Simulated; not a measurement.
Reaction (ligand exchange at the Si–S bond): `C=C[SiH](Cl)S[SiH2]Cl` + HCl → `C=C[SiH](Cl)Cl` + `S[SiH2]Cl`

Calculated with an electronic-structure code (gas phase, PBE0-D4/def2-TZVP geometries, no zero-point term in ΔE). CBS: MP2 limit from def2 TZ/QZ plus the TZ coupled-cluster correction, frozen cores. This one scheme is used for every species. Functionals use def2-TZVPP. One conformer a species, not always the lowest.

`C=C[SiH](Cl)S[SiH2]Cl`:

Cartesian coordinates in Å:
```
C 1.335 -0.315 -1.580
C 1.332 -0.297 -0.251
Si 0.211 -1.316 0.803
Cl -0.965 -2.489 -0.408
S -0.986 -0.088 2.078
Si -1.614 1.369 0.663
Cl -0.275 2.917 0.499
H 2.004 0.314 -2.159
H 0.665 -0.959 -2.143
H 2.014 0.375 0.268
H 0.933 -2.214 1.730
H -1.775 0.769 -0.678
H -2.879 1.934 1.177
```

HCl:

```xyz
2

Cl    0.595    0.032    0.232
H    -0.595   -0.032   -0.232
```

`C=C[SiH](Cl)Cl`:

Cartesian coordinates in Å:
```
C 0.140 0.118 1.580
C 0.613 0.276 0.347
Si -0.392 -0.209 -1.115
Cl -0.720 1.409 -2.325
Cl 0.587 -1.631 -2.216
H -0.847 -0.298 1.765
H 0.713 0.396 2.459
H 1.606 0.696 0.203
H -1.699 -0.757 -0.699
```

`S[SiH2]Cl`:

```xyz
6

S     1.338    0.383   -0.984
Si   -0.111   -0.115    0.481
Cl   -1.326   -1.669   -0.092
H     0.442    0.904   -1.840
H    -1.001    1.032    0.764
H     0.657   -0.534    1.671
```

| level | ΔE (kcal/mol) |
| --- | --- |
| r2SCAN-D4 | -6.6 |
| SCS-MP2/def2-TZVPP | -6.9 |
| SCS-MP2/def2-QZVPP | -7.0 |
| MP2/CBS(def2) | -5.2 |

Task: What does CCSD(T)/CBS give? (An estimate is asked.)

Result: Computed: -6.1 kcal/mol. The listed levels differ from it by -0.5, -0.8, -0.9, 0.9 kcal/mol.

Largest T1 diagnostic among the species: 0.011.

The D4 term adds +4.8 kcal/mol with B3LYP and +2.9 kcal/mol with PBE0; it sums over pairs of atoms, weighted by their polarisabilities, and B3LYP, whose exchange is more repulsive, gets the larger term. In def2-TZVPP, CCSD(T) changes the Hartree–Fock value by +6.4 kcal/mol (the triples alone add +1.1 kcal/mol) and MP2 changes it by +7.3 kcal/mol.

B3LYP here is the variant with VWN-RPA as its local correlation; programs differ in this.

CCSD(T)/CBS has its own doubt, a few kJ/mol and more with outer-core shells, so smaller differences from it don't rank the levels.

Wall times of runs on species here (2 to 13 atoms): CCSD(T)/def2-QZVPP single point, 0.95 s on 2 threads; r2SCAN-D4/def2-TZVPP single point (4 runs), 0.6 to 3 s each on 2 to 4 threads, plus one NVIDIA H100 GPU for one of the runs; CCSD(T)/def2-TZVPP single point (4 runs), 0.25 to 29 s each on 2 to 4 threads, plus one NVIDIA H100 GPU for one of the runs; PBE0-D4/def2-TZVP vibrational analysis (3 runs), 1.5 to 49 s each on 2 to 4 threads. They ran on AMD EPYC 7R13 or AMD EPYC 9R45 (where recorded). Some hosts and some GPUs were shared with other jobs. The program was a development build.
